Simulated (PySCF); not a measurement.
Species: (H2In-mu-TeMe)2, C₂H₁₀In₂Te₂.
Structure used (PBE0-D3(BJ)/def2-SVP), in Å, numbered top down from 1:
```xyz
16
C2H10In2Te2 angstrom
In     1.400   -1.171    0.585
H      0.831   -2.655    1.263
H      2.998   -0.572    0.327
Te    -0.062   -0.991   -1.907
C     -1.535   -2.487   -1.358
In    -1.414    1.181   -0.551
H     -0.872    2.665   -1.245
H     -2.997    0.543   -0.285
Te     0.059    1.007    1.935
C      1.538    2.477    1.348
H     -1.154   -3.065   -0.507
H     -1.689   -3.139   -2.225
H     -2.470   -1.982   -1.087
H      2.480    2.238    1.857
H      1.175    3.465    1.656
H      1.677    2.451    0.261
```

The closed-shell ground state was solved at several levels (PySCF, density fitting, gas phase). Atoms past krypton carry effective core potentials; spin–orbit coupling is left out.

```json
{"level": "wB97X-D/pcSseg-1 (def2-TZVP on In, def2-TZVP on Te)", "basis functions": "284", "HOMO (eV)": "-8.26", "LUMO (eV)": "0.48", "gap (eV)": "8.74", "dipole (D)": "0.06"}
{"level": "PBE0/pcSseg-1 (def2-TZVP on In, def2-TZVP on Te)", "basis functions": "284", "HOMO (eV)": "-6.65", "LUMO (eV)": "-1.03", "gap (eV)": "5.62", "dipole (D)": "0.06"}
```

Estimate the row for PBE0/def2-SVPD, a basis of 254 functions; the other rows only guide the guess.

HOMO -6.66 eV, LUMO -1.07 eV, gap 5.59 eV, dipole 0.07 D.

Over all these levels, which gives the widest orbital gap and which the narrowest?

wB97X-D/pcSseg-1 (def2-TZVP on In, def2-TZVP on Te) (range-separated hybrid) has the widest, 8.74 eV, and PBE0/def2-SVPD (global hybrid, 25 % exact exchange) the narrowest, 5.59 eV. Functional and basis both differ between the two, so the spread mixes both effects.

How far do the dipole and the HOMO energy spread over the levels?

The dipole runs from 0.06 to 0.07 D (mean 0.07 D) and the HOMO from -8.26 to -6.65 eV.

One conformer stands for the species.

Run times: 3 timed runs behind this (inputs of 16 atoms) took 91 s to 4.7 min of wall time each, on one thread of Intel Xeon 6975P-C. Of these: TDDFT PBE0/def2-SVPD, 4.7 min. The hosts were shared with other jobs, which can slow a run.
